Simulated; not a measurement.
Calculated with an electronic-structure code (gas phase, PBE0-D4/def2-TZVP geometries, no zero-point term in ΔE). CCSD(T)/CBS is the MP2 limit (def2-TZVPP, def2-QZVPP) plus CCSD(T) − MP2 in def2-TZVPP, frozen cores. This one scheme is used for every species. Functionals use def2-TZVPP. HSE06 is defined as in plane-wave codes. For Ga outer-core shells are correlated without core-valence functions, which leaves a few kJ/mol of doubt a bond. Scalar relativity is left out up to krypton. Each species was taken in one conformer, which may not be the lowest.

Reaction (adduct formation): `[CH3][Ga]([Cl])[Cl]` + NH₃ → `[CH3][Ga-]([NH3+])([Cl])[Cl]`

```json
{"level": "PBE-D4", "ΔE (kcal/mol)": "-26.5", "difference from CCSD(T)/CBS": "1.7"}
{"level": "r2SCAN-D4", "ΔE (kcal/mol)": "-28.8", "difference from CCSD(T)/CBS": "-0.6"}
{"level": "HSE06-D4", "ΔE (kcal/mol)": "-28.2", "difference from CCSD(T)/CBS": "0.0"}
{"level": "CAM-B3LYP-D4", "ΔE (kcal/mol)": "-28.2", "difference from CCSD(T)/CBS": "0.0"}
{"level": "ωB97M-V", "ΔE (kcal/mol)": "-28.2", "difference from CCSD(T)/CBS": "0.0"}
{"level": "PBE", "ΔE (kcal/mol)": "-24.0", "difference from CCSD(T)/CBS": "4.2"}
{"level": "BLYP", "ΔE (kcal/mol)": "-19.7", "difference from CCSD(T)/CBS": "8.5"}
{"level": "PBE0", "ΔE (kcal/mol)": "-26.2", "difference from CCSD(T)/CBS": "2.0"}
{"level": "r2SCAN0", "ΔE (kcal/mol)": "-29.0", "difference from CCSD(T)/CBS": "-0.8"}
{"level": "CAM-B3LYP", "ΔE (kcal/mol)": "-25.9", "difference from CCSD(T)/CBS": "2.3"}
{"level": "LC-ωPBE", "ΔE (kcal/mol)": "-27.3", "difference from CCSD(T)/CBS": "0.9"}
{"level": "RPA@PBE/def2-TZVPP", "ΔE (kcal/mol)": "-27.5", "difference from CCSD(T)/CBS": "0.7"}
{"level": "HF/def2-TZVPP", "ΔE (kcal/mol)": "-24.4", "difference from CCSD(T)/CBS": "3.8"}
{"level": "HF/def2-QZVPP", "ΔE (kcal/mol)": "-23.9", "difference from CCSD(T)/CBS": "4.3"}
{"level": "MP2/CBS(def2)", "ΔE (kcal/mol)": "-28.9", "difference from CCSD(T)/CBS": "-0.7"}
{"level": "CCSD/CBS(def2)", "ΔE (kcal/mol)": "-27.7", "difference from CCSD(T)/CBS": "0.5"}
{"level": "CCSD(T)/CBS", "ΔE (kcal/mol)": "-28.2", "difference from CCSD(T)/CBS": "0"}
```

Largest T1 diagnostic among the species: 0.011.

From BLYP to BHLYP (50 % exact exchange), in def2-TZVPP and without D4, ΔE moves by −6.1 kcal/mol. In def2-TZVPP, CCSD(T) changes the Hartree–Fock value by −4.7 kcal/mol (the triples alone add −0.5 kcal/mol) and MP2 changes it by −5.4 kcal/mol.

CCSD(T)/CBS has its own doubt, a few kJ/mol and more with outer-core shells, so smaller differences from it don't rank the levels.

Wall times of runs on species here (4 to 11 atoms): PBE-D4/def2-TZVPP single point (3 runs), 1.1 to 3.4 s each on 2 to 4 threads; PBE0-D4/def2-TZVPP single point (3 runs), 0.46 to 5.5 s each on 2 to 4 threads; B3LYP-D4/def2-TZVPP single point (3 runs), 0.83 to 7.5 s each on 2 to 4 threads; CCSD(T)/def2-QZVPP single point, 10 s on 2 threads; MP2/def2-QZVPP single point (2 runs), 17 to 35 s each on 4 threads; PBE0-D4/def2-TZVP vibrational analysis (3 runs), 7.5 s to 4.5 min each on 2 to 4 threads. They ran on AMD EPYC 7R13 or Arm Neoverse V1. The hosts were shared, so the times are rough. The program was a development build.
